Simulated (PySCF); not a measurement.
Compound: C2H9F3SSi3.
Numbering: `[F:1][C:2]([F:3])([F:4])[S:5][C:6]([SiH3:7])([SiH3:8])[SiH3:9]` (hydrogens: H10, H11, H12 on Si7; H13, H14, H15 on Si8; H16, H17, H18 on Si9)

Structure used (PBE0-D3(BJ)/def2-SVP), in Å, numbered top down from 1:
```
atom  x, y, z in Å
F1     3.7009   -0.7617   -0.0707
C2     2.5531   -0.1363   -0.2919
F3     2.6315    1.0883    0.2241
F4     2.4045    0.0099   -1.6099
S5     1.2512   -1.1449    0.4586
C6    -0.2806   -0.1924    0.1653
Si7   -1.6495   -1.4291    0.6694
Si8   -0.6186    0.2391   -1.6634
Si9   -0.4093    1.3312    1.3061
H10   -2.9543   -0.7081    0.6925
H11   -1.3444   -1.9770    2.0250
H12   -1.6982   -2.5474   -0.3187
H13    0.1416    1.4514   -2.0813
H14   -0.2780   -0.9272   -2.5265
H15   -2.0804    0.5387   -1.7772
H16   -0.0668    0.9210    2.6993
H17   -1.8199    1.8282    1.2597
H18    0.4898    2.4292    0.8553
```

Computed, not measured: TDDFT CAM-B3LYP/def2-SVPD, vertical, gas phase, core orbitals frozen in the response in PySCF 2.14.0, density-fitted response routines.

Transition dipole moments from the ground state, in atomic units and in the frame of the coordinates above (overall signs are arbitrary), for the states with f of 0.002 or more among the lowest 8:

```csv
state,E (hartree),μx,μy,μz
S1,0.1982,-0.008,0.069,0.145
S2,0.2368,-0.051,-0.088,-0.113
S4,0.2657,-0.057,-0.094,0.186
S5,0.2695,-0.091,-0.302,-0.385
S6,0.2715,-0.193,0.139,-0.169
S7,0.2753,-0.063,0.184,0.253
S8,0.2810,-0.069,-0.198,-0.448
```

Q: Work out the oscillator strengths.

A: f = (2/3) ΔE |μ|² with ΔE in hartree (27.2114 eV).

| state | \|μ\|² (au) | \|μ\| (D) | f |
| --- | --- | --- | --- |
| S1 | 0.026 | 0.41 | 0.003 |
| S2 | 0.023 | 0.39 | 0.004 |
| S4 | 0.047 | 0.55 | 0.008 |
| S5 | 0.248 | 1.26 | 0.045 |
| S6 | 0.085 | 0.74 | 0.015 |
| S7 | 0.102 | 0.81 | 0.019 |
| S8 | 0.245 | 1.26 | 0.046 |

Q: What angle do the transition dipoles of S6 and S8 make?

A: |cos θ| = |μa·μb| / (|μa| |μb|) = 0.43, so θ ≈ 65° (taken between 0 and 90°, since the signs are arbitrary).

The vertical ionisation energy (ΔSCF) is 9.37 eV, 1.72 eV above S8.

Timing: the TDDFT CAM-B3LYP/def2-SVPD run behind this (18 atoms in its input) took 5.9 min of wall time on one thread of Arm Neoverse N1, with a peak memory of 1.4 GiB. The host was shared with other jobs.
